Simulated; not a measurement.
Reactions of BH7SeSi2 (`B[Se][SiH2][SiH3]`).

Gas-phase electronic energies from the program, PBE0-D4/def2-TZVP geometries. CCSD(T)/CBS adds triple-zeta CCSD(T) − MP2 to the extrapolated MP2 energy (def2 sets, frozen cores). This one scheme is used for every species. DFT in def2-TZVPP. For Se outer-core shells are correlated without core-valence functions, which leaves a few kJ/mol of doubt a bond. Scalar relativity is left out up to krypton. One conformer a species, not always the lowest.

| reaction | CCSD(T)/CBS(def2) (eV) |
| --- | --- |
| `B[Se][SiH2][SiH3]` + `[CH3][AlH][OH]` → `[CH3][AlH][O][SiH2][SiH3]` + `B[SeH]` | ? |
| `B[Se][SiH2][SiH3]` + CH₃OH → `CO[SiH2][SiH3]` + `B[SeH]` | -0.22 |
| `B[Se][SiH2][SiH3]` + H₂O → `BO` + `[SiH3][SiH2][SeH]` | -0.50 |
| `B[Se][SiH2][SiH3]` + `O=CO` → `O=CO[SiH2][SiH3]` + `B[SeH]` | -0.17 |
| `B[Se][SiH2][SiH3]` + `C=C` → `B[Se]C=C` + `[SiH3][SiH3]` | 0.94 |

Problem. Fill in the missing values. (An estimate is asked.)

Solution. The calculation gave: `B[Se][SiH2][SiH3]` + `[CH3][AlH][OH]` → `[CH3][AlH][O][SiH2][SiH3]` + `B[SeH]`: -0.42 eV.

Largest T1 diagnostic: 0.016, for `O=CO`.

Wall-clock times of runs on species here (3 to 14 atoms): PBE0-D4/def2-TZVPP single point (14 runs), 0.2 to 6 s each; PBE0-D4/def2-TZVP vibrational analysis (13 runs), 0.8 s to 3 min each. They ran on 2 to 4 threads of various AMD EPYC, Arm Neoverse and Intel Xeon processors (where recorded). Some hosts were shared, so the times are rough. The program was a development build.
